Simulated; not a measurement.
Results of a calculation; reference values are marked as such.
All-electron atom: Hg III in [Kr] 4d10 4f14 5s1 5p6 5d10 6d1 (not the ground configuration). Level of theory: scalar-relativistic Kohn-Sham, PBEsol, spin-polarised, spherical densities, point nucleus; open shells are filled with parallel spins first (spin-orbit coupling, left out, can overturn this in heavy ions) (a radial shooting solver on a logarithmic mesh with Libxc functionals).

Local quantities along the radius. ELF = 1/(1 + alpha^2) is the electron localisation function; alpha = (tau - tau_W)/tau_unif compares the Pauli kinetic energy density with that of the uniform gas (summed over spins). tau is taken from the large components.

```
   r/bohr * ELF (the largest magnitude, 0.999, reaches the edge; | marks zero)
 0.001185 |                                                      *
 0.001391 |                                                      *
 0.001632 |                                                      *
 0.001915 |                                                      *
 0.002247 |                                                      *
 0.002637 |                                                      *
 0.003095 |                                                      *
 0.003603 |                                                      *
 0.004228 |                                                      *
 0.004961 |                                                      *
 0.005822 |                                                      *
 0.006832 |                                                     *
 0.008018 |                                                     *
 0.009409 |                                                    *
  0.01095 |                                                 *
  0.01285 |                                             *
  0.01508 |                                     *
   0.0177 |                           *
  0.02077 |                    *
  0.02438 |                 *
  0.02861 |                    *
   0.0333 |                           *
  0.03908 |                                   *
  0.04586 |                                       *
  0.05382 |                                       *
  0.06316 |                                  *
  0.07412 |                         *
  0.08698 |                   *
   0.1013 |                    *
   0.1188 |                             *
   0.1394 |                                     *
   0.1636 |                                      *
    0.192 |                               *
   0.2254 |                  *
   0.2645 |               *
   0.3079 |                          *
   0.3613 |                                    *
    0.424 |                                       *
   0.4975 |                                  *
   0.5839 |                       *
   0.6852 |               *
   0.8041 |                   *
   0.9361 |                             *
    1.098 |                                   *
    1.289 |                                  *
    1.513 |                            *
    1.775 |                   *
    2.083 |         *
    2.445 |  *
    2.846 |*
     3.34 | *
    3.919 |   *
    4.599 |    *
    5.397 |   *
    6.334 | *
    7.433 |*
    8.653 *
    10.15 *
    11.92 *
```

On this mesh the ELF has minima near r = 0.024, 0.087, 0.26, 0.69, 2.8 bohr, which separate the shells, and maxima near 0.054 (0.73), 0.16 (0.71), 0.42 (0.72), 1.1 (0.65).

Timing: the calculation behind this took 0.31 s of wall time on one thread (processor not recorded).
